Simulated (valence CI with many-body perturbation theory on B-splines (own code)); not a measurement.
Run record, Bk⁶⁴⁺

Calculated by relativistic CI+MBPT: five valence electrons over a frozen Dirac-Fock core [Ar] 3d10, radial functions for each j: 9 s, 9 p, 8 d, 6 f, 3 g, 1 h, with the one-electron correlation potential Σ1 (screened to all orders), the two-electron term Σ2, the three-electron term Σ3, Breit, model QED; selected single and double excitations, second order for the rest (own B-spline code, finite nucleus).

Command, and the settings that its task file holds:

```sh
python run_cv.py task.json out
```

```
atom Bk  Z=97  mass_number=247  rms_radius_fm=5.8153
core [Ar] 3d10
valence 4s2 4p3
avg = 1
basis = M
breit = 1
cap = 40000
capref = 1200
cscale = 1
de = 0.0
dress = 0
eps = 2e-08
h = 0.27
hh = 1
l2 = 3
lcore = 6
maxit = 60
n2 = 5
natural = 1
nlev = 45
nno = [5, 5, 5, 4, 2, 1]
nroot = 26
nsp = [4, 4, 3, 2, 1, 0]
pt2 = 1
qed = 1
rpa = 1
s1 = 1
s2 = 1
s3 = 1
screen = 1
tol = 2e-05
```

(1) Roughly how long does this run take on one core of Arm Neoverse V1, and how much memory?

Log. The first blocks belong to the next ion, which gives the ionisation energy. Fields: 2J, parity (1 odd), roots, reference size, generating configurations, candidates as configurations/state functions, variational space P, stored matrix elements, Davidson steps; e2 is the range of second-order energies in hartree. The first line gives the box (bohr), its intervals, the orbitals and the steps of their self-consistent field. Window is the range of levels sought, series limit the energy at which the first omitted orbital would enter, core excitation an estimate of the first excitation out of the core, left out the lowest levels not solved, and shifts from estimates the range by which levels moved from their first estimate, all in cm⁻¹.

```
rmax 2.3 intervals 55 orbitals 63 references ['4s2 4p3', '4s2 4p2 4d', '4s 4p4', '4s2 4p2 4f', '4s2 4p 4d2'] scf 4 t 1.4
2J=0 par=0 roots 2 ref 22 generators 5 cand 7449/11757 P 1864/2644 nnz 9.2e+05 it 5
2J=0 par=0 roots 2 ref 22 generators 8 cand 7916/13471 P 2473/3616 nnz 1.4e+06 it 5
   second order: generators 15 cand 13671/26548 e2 -0.00003 -0.00001
reference levels 593, estimated 217, window 7850397 1/cm; series limit 22376672, core excitation 24852849
2J=3 par=1 roots 13 ref 39 generators 17 cand 35987/387185 P 1976/8000 nnz 5.3e+06 it 7
2J=3 par=1 roots 13 ref 39 generators 43 cand 51453/713293 P 7338/39996 nnz 8e+07 it 8
   second order: generators 65 cand 59684/942298 e2 -0.00295 -0.00036
2J=3 par=0 roots 9 ref 91 generators 14 cand 30874/300764 P 1866/7999 nnz 5.5e+06 it 9
2J=3 par=0 roots 9 ref 91 generators 32 cand 44734/535210 P 7099/39999 nnz 9.4e+07 it 10
   second order: generators 45 cand 47212/686004 e2 -0.00071 -0.00023
2J=5 par=0 roots 8 ref 103 generators 14 cand 30585/351437 P 1783/7993 nnz 5.6e+06 it 7
2J=5 par=0 roots 8 ref 103 generators 34 cand 47178/727195 P 6615/39989 nnz 9.7e+07 it 8
   second order: generators 44 cand 48243/885254 e2 -0.00102 -0.00048
2J=5 par=1 roots 12 ref 39 generators 13 cand 32189/376263 P 1723/7999 nnz 5.8e+06 it 5
2J=5 par=1 roots 12 ref 39 generators 39 cand 53068/953916 P 6361/39992 nnz 8.7e+07 it 8
   second order: generators 62 cand 57453/1091947 e2 -0.00350 -0.00101
2J=1 par=1 roots 8 ref 24 generators 14 cand 32452/195177 P 2534/7998 nnz 4.6e+06 it 5
2J=1 par=1 roots 8 ref 24 generators 36 cand 48553/389693 P 9589/39999 nnz 7.4e+07 it 6
   second order: generators 57 cand 52822/496661 e2 -0.00055 -0.00015
2J=1 par=0 roots 6 ref 54 generators 16 cand 31285/178631 P 2563/8000 nnz 4.9e+06 it 5
2J=1 par=0 roots 6 ref 54 generators 30 cand 40527/288389 P 10062/39996 nnz 8.2e+07 it 6
   second order: generators 42 cand 41199/354245 e2 -0.00016 -0.00004
2J=7 par=1 roots 9 ref 31 generators 10 cand 29094/339925 P 1636/8000 nnz 5.9e+06 it 6
2J=7 par=1 roots 9 ref 31 generators 28 cand 47664/891507 P 5988/39982 nnz 9.2e+07 it 9
   second order: generators 55 cand 58068/1245080 e2 -0.00262 -0.00083
2J=7 par=0 roots 4 ref 88 generators 6 cand 16520/205379 P 1593/7998 nnz 6.1e+06 it 5
2J=7 par=0 roots 4 ref 88 generators 25 cand 43292/736229 P 5452/39994 nnz 1.2e+08 it 6
   second order: generators 36 cand 43722/874246 e2 -0.00049 -0.00032
2J=9 par=0 roots 2 ref 62 generators 8 cand 25877/329490 P 1814/7992 nnz 5.9e+06 it 5
2J=9 par=0 roots 2 ref 62 generators 17 cand 35527/556355 P 6110/39972 nnz 1e+08 it 6
   second order: generators 34 cand 44521/834630 e2 -0.00092 -0.00030
2J=9 par=1 roots 4 ref 16 generators 8 cand 26975/362445 P 1720/7999 nnz 6.1e+06 it 5
2J=9 par=1 roots 4 ref 16 generators 22 cand 44821/823119 P 5637/39998 nnz 1e+08 it 7
   second order: generators 39 cand 52681/1092129 e2 -0.00115 -0.00088
2J=11 par=1 roots 1 ref 5 generators 3 cand 13322/158928 P 1642/7995 nnz 7.5e+06 it 5
2J=11 par=1 roots 1 ref 5 generators 9 cand 22865/356182 P 3537/25138 nnz 7.6e+07 it 5
   second order: generators 18 cand 36348/652560 e2 -0.00021 -0.00021
left out: unestimated 11281965, estimated 8332057, shifts from estimates -42 to 96
operators 2.4
```

The Davidson iterations converged.

No measured spectrum was set against this ion. As an estimate, large intervals hold to a few tenths of a per cent, small ones and those within an open d or f shell to about a per cent. Among the levels kept, up to 520 cm⁻¹ of a level comes from second order outside the variational space, and about a tenth of that is noise between levels of different J, which matters for small intervals.

```yaml
Valence_energy: -921.2796 hartree
Ionisation_energy: "4446.8 eV (NIST: 4445 ± 24 eV (theoretical))"
Reference_configurations_for_the_orbitals: 4s2 4p3, 4s2 4p2 4d, 4s 4p4, 4s2 4p2 4f, 4s2 4p 4d2
Radial_orbitals: 63
Box_radius: 2.297 bohr
Largest_variational_space: 39999
Lowest_levels: (4s^2 4p1/2^2 4p3/2) J=3/2 0.000, (4s^2 4p1/2^2 4d3/2) J=3/2 17.581, (4s^2 4p1/2^2 4d5/2) J=5/2 24.491, (4s^2 4p1/2 4p3/2^2) J=3/2 29.779, (4s^2 4p1/2 4p3/2^2) J=5/2 30.340, (4s^2 4p1/2 4p3/2^2) J=1/2 31.093, (4s 4p1/2^2 4p3/2^2) J=5/2 41.908, (4s 4p1/2^2 4p3/2^2) J=1/2 43.574, (4s^2 4p1/2^2 4f5/2) J=5/2 43.643, (4s 4p1/2^2 4p3/2^2) J=3/2 43.713, (4s^2 4p1/2^2 4f7/2) J=7/2 45.769, (4s^2 4p1/2 4p3/2 4d3/2) J=5/2 [a] 47.230, (4s^2 4p1/2 4p3/2 4d3/2) J=3/2 [a] 47.330, (4s^2 4p1/2 4p3/2 4d3/2) J=1/2 [a] 47.332 Ry
```

Levels are named by their leading jj configuration (3d3/2^4 stands for four electrons in 3d with j = 3/2), which in mixed levels can hold well under half, so a name can repeat and another be missing. Letters in brackets count levels of one name in rising energy.

## Answers

(1) 4.3 min on 1 thread of Arm Neoverse V1, on a shared host, peak memory 1.3 GiB.
